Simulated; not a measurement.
Computed with an electronic-structure code on PBE0-D4/def2-TZVP structures; ΔE is electronic, products minus reactants. CCSD(T)/CBS is the MP2 limit (def2-TZVPP, def2-QZVPP) plus CCSD(T) − MP2 in def2-TZVPP, frozen cores. DFT in def2-TZVPP. HSE06 is defined as in plane-wave codes. Each species was taken in one conformer, which may not be the lowest.

Consider the isomerisation: `[SiH3]CCCl` → `CC([SiH3])Cl`.

`[SiH3]CCCl`:

```xyz
11

Si   -0.513   -0.815    1.189
C     0.565   -0.260   -0.253
C     0.038    0.981   -0.929
Cl    1.074    1.496   -2.298
H    -1.892   -1.114    0.717
H     0.065   -2.038    1.804
H    -0.591    0.257    2.218
H     1.579   -0.084    0.120
H     0.631   -1.081   -0.973
H    -0.956    0.826   -1.348
H    -0.001    1.831   -0.247
```

`CC([SiH3])Cl`:

Cartesian coordinates in Å:
```
C 1.398 -0.069 -0.279
C 0.130 0.631 0.160
Si -1.435 -0.415 -0.010
Cl 0.248 1.108 1.893
H 2.272 0.567 -0.126
H 1.550 -0.996 0.279
H 1.334 -0.317 -1.343
H 0.006 1.570 -0.384
H -1.283 -1.640 0.815
H -1.605 -0.802 -1.439
H -2.617 0.362 0.434
```

**Question.** Is it downhill or uphill in electronic energy at CCSD(T)/CBS, and by how much? (Best estimate.)

**Answer.** The calculation gave: Uphill: ΔE = +0.8 kcal/mol.

**Question.** What do these levels give: PBE-D4, BLYP-D4, r2SCAN-D4, B97M-V, r2SCANh-D4, r2SCAN0-D4, ωB97X-V, revPBE, HSE06, CAM-B3LYP, CCSD(T)/def2-TZVPP, HF/def2-QZVPP? (An estimate is asked.)

**Answer.** The calculation gave: PBE-D4 1.0, BLYP-D4 0.7, r2SCAN-D4 1.1, B97M-V 1.2, r2SCANh-D4 1.2, r2SCAN0-D4 1.2, ωB97X-V 1.1, revPBE 1.8, HSE06 1.6, CAM-B3LYP 1.5, CCSD(T)/def2-TZVPP 1.0, HF/def2-QZVPP 1.9 kcal/mol.

Largest T1 diagnostic among the species: 0.010.

In def2-TZVPP, CCSD(T) changes the Hartree–Fock value by −0.9 kcal/mol (the triples alone add −0.2 kcal/mol) and MP2 changes it by −1.1 kcal/mol. The D4 term adds −0.7 kcal/mol with B3LYP and −0.4 kcal/mol with PBE0; it sums over pairs of atoms, weighted by their polarisabilities, and B3LYP, whose exchange is more repulsive, gets the larger term.

B3LYP here is the variant with VWN-RPA as its local correlation; programs differ in this.

Wall times of runs on species here (11 atoms): BLYP-D4/def2-TZVPP single point (2 runs), 2 to 2.1 s each; PBE0-D4/def2-TZVPP single point (2 runs), 2.9 s each; r2SCAN-D4/def2-TZVPP single point (2 runs), 4.2 to 5.5 s each; B97M-V/def2-TZVPP single point (2 runs), 7.5 to 9 s each; PBE0-D4/def2-TZVP relaxation (2 runs), 20 s each; PBE0-D4/def2-TZVP vibrational analysis (2 runs), 2.2 min each. They ran on 4 threads of Arm Neoverse V1 or Intel Xeon Platinum 8259CL. The hosts were shared, and the program was a development build.
